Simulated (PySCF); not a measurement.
**Working out the ionisation energy of Rn²⁺**

Rn²⁺ [Xe] 4f14 5d10 6s2 6p4 (3P) → Rn³⁺ [Xe] 4f14 5d10 6s2 6p3 (4S). All numbers are calculated (PySCF 2.14, the spin-free X2C one-electron Hamiltonian (Gaussian nucleus), in x2c-TZVPPall (11s7p6d3f, 83 functions)). Frozen: [Kr] 4d10 4f14. Energies in hartree (1 hartree = 27.21139 eV):

```csv
part,Rn²⁺ (lower),Rn³⁺ (upper)
UHF,-23554.961689,-23553.948985
CCSD correlation,-0.541014,-0.510380
(T),-0.008499,-0.007181
```

**Question.** What does Hartree-Fock give?

**Answer.** (-23553.948985) − (-23554.961689) = 1.012704 hartree = 27.557 eV.

**Question.** What do CCSD and CCSD(T) give?

**Answer.** The CCSD correlation energies differ by 0.030634 hartree = 0.834 eV and the triples by 0.001318 hartree = 0.036 eV, so CCSD gives 28.391 eV and CCSD(T) 28.427 eV.

Reference: 29.4 ± 1 eV (semi-empirical (NIST evaluation); NIST Atomic Spectra Database, ionization energies), between the lowest levels; spin-orbit coupling is absent from the calculation.

What remains against the reference includes basis incompleteness, the frozen core and higher excitations.
